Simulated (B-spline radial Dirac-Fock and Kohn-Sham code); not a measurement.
Calculated with a radial B-spline solver, using ΔSCF Dirac-Fock with Breit, self-energy and vacuum polarisation, finite nucleus, configuration average. No correlation.

**Question.** Identify the element and charge state from the binding energies below (tabulated ground configuration; the least bound level is included).

| level | binding energy (eV) |
| --- | --- |
| 1s | 92319.3 |
| 2s | 18196.0 |
| 3p1/2 | 5470.9 |
| 3p3/2 | 4941.5 |
| 4s | 2508.2 |
| 4p3/2 | 2210.4 |
| 4d | 1979.5 |

**Answer.** Bi⁴⁰⁺: Z = 83 with 43 electrons, [Kr] 4d7. The hydrogen-like estimate √(E/Ry) = 82.4 for the K level lies 0.6 below Z (screening lowers it, relativity raises it); the outermost level, at 1979.5 eV, points to the charge.

**Question.** An atom or ion in its tabulated ground configuration has these computed binding energies (the last is its least bound level). Which is it?

```csv
level,binding energy (eV)
K,101582.1
L1,24497.6
"L2,3",22329.4
```

**Answer.** Po⁷⁶⁺: Z = 84 with 8 electrons, [He] 2s2 2p4. The hydrogen-like estimate √(E/Ry) = 86.4 for the K level lies 2.4 above Z (screening lowers it, relativity raises it); the outermost level, at 22329.4 eV, points to the charge.
